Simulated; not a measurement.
Calculated with an electronic-structure code (gas phase, PBE0-D4/def2-TZVP geometries, no zero-point term in ΔE). CBS: MP2 limit from def2 TZ/QZ plus the TZ coupled-cluster correction, frozen cores. DFT in def2-TZVPP. For Br outer-core shells are correlated without core-valence functions, which leaves a few kJ/mol of doubt a bond. Scalar relativity is left out up to krypton. One conformer a species, not always the lowest.

Reaction (redistribution): `OCBBr` + `COBO` → `COBBr` + `OBCO`

`OCBBr`:

Z-matrix (Å, degrees):
```
C
B 1 1.547
O 1 1.403 2 119.9
H 1 1.105 2 106.0 3 -125.1
H 1 1.105 2 106.1 3 125.2
Br 2 1.910 1 120.3 3 0.1
H 2 1.190 1 122.4 3 -179.9
H 3 0.963 1 108.4 2 -0.2
```

`COBO`:

```xyz
9

C     0.310    0.729    1.101
O    -0.384   -0.213    0.313
B    -0.049   -0.448   -0.979
O    -0.747   -1.361   -1.697
H     1.124    1.198    0.541
H     0.724    0.228    1.979
H    -0.385    1.503    1.434
H     0.855    0.132   -1.513
H    -1.449   -1.769   -1.179
```

`COBBr`:

```xyz
8

C    -0.167    1.045    0.441
O     0.405    0.166   -0.513
B     0.182   -1.145   -0.482
Br    1.009   -2.237   -1.826
H    -0.785    1.774   -0.085
H    -0.777    0.502    1.168
H     0.639    1.568    0.957
H    -0.506   -1.673    0.340
```

`OBCO`:

```xyz
9

O    -1.082   -0.999   -0.466
B    -0.720    0.272   -0.163
C     0.756    0.495    0.293
O     1.567   -0.660    0.343
H    -1.995   -1.100   -0.742
H    -1.510    1.174   -0.247
H     1.215    1.243   -0.373
H     0.743    0.983    1.282
H     1.027   -1.408    0.072
```

| level | ΔE (kJ/mol) |
| --- | --- |
| BHLYP-D4 | -1.4 |
| ωB97X-V | -2.7 |
| r2SCAN | 0.1 |
| RPA@PBE/def2-TZVPP | -4.7 |

Question: What does CCSD(T)/CBS give? (An estimate is asked.)

Answer: The calculation gave: -1.6 kJ/mol. The listed levels differ from it by 0.2, -1.1, 1.7, -3.1 kJ/mol.

Largest T1 diagnostic among the species: 0.013.

At CCSD(T), def2-SVP lies −5.0 kJ/mol from the extrapolated value and def2-TZVPP −0.5 kJ/mol. Leaving LDA and LC-ωPBE aside and taking each functional with its dispersion term where it has one, the values, not all of them listed here, spread over 3.8 kJ/mol, from CAM-B3LYP-D4 to r2SCAN0-D4.

CCSD(T)/CBS has its own doubt, a few kJ/mol and more with outer-core shells, so smaller differences from it don't rank the levels.

Wall-clock times of runs on species here (8 to 9 atoms): BHLYP-D4/def2-TZVPP single point (4 runs), 1.4 to 4.2 s each; CAM-B3LYP-D4/def2-TZVPP single point (4 runs), 1.6 to 4.6 s each; B3LYP-D4/def2-TZVPP single point (4 runs), 1.9 to 6 s each; r2SCAN0-D4/def2-TZVPP single point (4 runs), 2 to 7 s each; PBE0-D4/def2-TZVP relaxation (4 runs), 11 to 49 s each; PBE0-D4/def2-TZVP vibrational analysis (4 runs), 51 s to 2.4 min each. They ran on 2 threads of Arm Neoverse V1 or Arm Neoverse V2 (where recorded). Some hosts were shared, and the program was a development build.
